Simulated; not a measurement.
All-electron atom: O IV in [He] 2p1 3s2 (not the ground configuration). Method: scalar-relativistic Kohn-Sham, LDA (Slater exchange, Perdew-Wang correlation), spin-polarised, spherical densities, finite nucleus; open shells are filled with parallel spins first; Fermi nuclear charge, rms radius 2.6991 fm; computed with a radial shooting solver on a logarithmic mesh with Libxc functionals.

Normalised radial functions P(r) = r R(r), r in bohr:

```
   r/bohr * 1s down, o 3s down (the largest magnitude, 2.01, reaches the edge; | marks zero, & curves that meet)
  0.01107                             |o    *
   0.0155                             |o      *
  0.02169                             |o         *
  0.03059                             | o           *
   0.0428                             | o               *
   0.0599                             |  o                  *
  0.08449                             |  o                     *
   0.1182                             |  o                       *
   0.1654                             | o                       *
   0.2334                             |o                    *
   0.3266                           o |              *
    0.457                         o   |       *
   0.6446                       o     |  *
    0.902                         o   |*
    1.262                             * o
     1.78                             *       o
    2.491                             *         o
    3.486                             *     o
    4.918                             *o
    6.882                             &
```

1s down: eigenvalue -617.39 eV, 0 radial nodes, <r> = 0.199 bohr, 90 % of the charge inside 0.356 bohr. 3s down: eigenvalue -31.597 eV, 2 radial nodes at r = 0.262, 1.13 bohr, <r> = 2.40 bohr, 90 % of the charge inside 3.48 bohr.

Timing: the run behind this took 0.1 s of wall time on one thread (processor not recorded).
